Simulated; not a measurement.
All-electron atom: the seaborgium ion Sg+ in [Rn] 5f14 6d3 7s2 (the NIST ground configuration).

All-electron calculation, scalar-relativistic Kohn-Sham, r2SCAN, spin-polarised, spherical densities, finite nucleus; open shells are filled with parallel spins first (spin-orbit coupling, left out, can overturn this in heavy ions); meta-GGA in the generalised Kohn-Sham scheme; Fermi nuclear charge, rms radius 5.97 fm (estimated from 0.836 A^(1/3) + 0.57 fm). Program: a radial shooting solver on a logarithmic mesh with Libxc functionals.

Energy parts (hartree):
total: -40459.2201
kinetic: 51261.4300
electron-nucleus: -105747.9887
Hartree: 14641.1331
exchange-correlation: -613.7946

Orbitals (lengths in bohr, moments of r in powers of bohr; r(max) is where P^2 peaks; r(90%) holds 90 % of the orbital's charge):
\begin{tabular}{lrrrrr}
orbital & occ. & eigenvalue (hartree) & r(90%) & <r> & r(max) \\ \hline
1s down & 1 & -6095.958 & 0.0205 & 0.01087 & 0.006074 \\
1s up & 1 & -6095.958 & 0.0205 & 0.01087 & 0.006074 \\
2s up & 1 & -1210.148 & 0.0718 & 0.04557 & 0.03812 \\
2s down & 1 & -1210.144 & 0.0718 & 0.04557 & 0.03812 \\
2p up & 3 & -943.1806 & 0.0734 & 0.04465 & 0.03432 \\
2p down & 3 & -943.1774 & 0.0734 & 0.04465 & 0.03432 \\
3s up & 1 & -319.9352 & 0.174 & 0.1183 & 0.1093 \\
3s down & 1 & -319.9351 & 0.174 & 0.1183 & 0.1093 \\
3p up & 3 & -247.8768 & 0.189 & 0.1262 & 0.1160 \\
3p down & 3 & -247.8766 & 0.189 & 0.1262 & 0.1160 \\
3d up & 5 & -198.7093 & 0.179 & 0.1160 & 0.09582 \\
3d down & 5 & -198.7075 & 0.179 & 0.1160 & 0.09582 \\
4s up & 1 & -88.85104 & 0.361 & 0.2529 & 0.2424 \\
4s down & 1 & -88.84896 & 0.361 & 0.2529 & 0.2424 \\
4p up & 3 & -65.42068 & 0.402 & 0.2792 & 0.2664 \\
4p down & 3 & -65.41928 & 0.402 & 0.2792 & 0.2664 \\
4d up & 5 & -46.59498 & 0.425 & 0.2884 & 0.2690 \\
4d down & 5 & -46.59292 & 0.425 & 0.2884 & 0.2690 \\
4f up & 7 & -28.34465 & 0.421 & 0.2763 & 0.2286 \\
4f down & 7 & -28.34255 & 0.421 & 0.2763 & 0.2286 \\
5s up & 1 & -21.83744 & 0.714 & 0.5077 & 0.4887 \\
5s down & 1 & -21.83056 & 0.714 & 0.5077 & 0.4887 \\
5p up & 3 & -14.23832 & 0.822 & 0.5803 & 0.5521 \\
5p down & 3 & -14.23312 & 0.822 & 0.5804 & 0.5522 \\
5d up & 5 & -7.57613 & 0.957 & 0.6620 & 0.6103 \\
5d down & 5 & -7.57231 & 0.957 & 0.6620 & 0.6104 \\
6s up & 1 & -3.73685 & 1.54 & 1.087 & 1.002 \\
6s down & 1 & -3.71093 & 1.53 & 1.080 & 0.9994 \\
6p up & 3 & -1.88349 & 1.98 & 1.375 & 1.222 \\
6p down & 3 & -1.81834 & 1.95 & 1.357 & 1.212 \\
5f up & 7 & -1.45641 & 1.34 & 0.8636 & 0.7022 \\
5f down & 7 & -1.44334 & 1.32 & 0.8569 & 0.7018 \\
7s up & 1 & -0.55613 & 3.93 & 2.735 & 2.424 \\
7s down & 1 & -0.48979 & 4.18 & 2.885 & 2.513 \\
6d up & 3 & -0.47266 & 3.23 & 2.122 & 1.698 \\
6d down & 0 & -0.38201 & 3.40 & 2.187 & 1.685 \\
7p up & 0 & -0.24977 & 5.63 & 3.843 & 3.325 \\
7p down & 0 & -0.21795 & 5.46 & 3.806 & 3.353 \\
\end{tabular}

The highest occupied level is 6d up at -12.862 eV. Spin moment in Bohr magnetons: 3.

Cost: the calculation behind this took 0.36 s of wall time on one thread (processor not recorded).
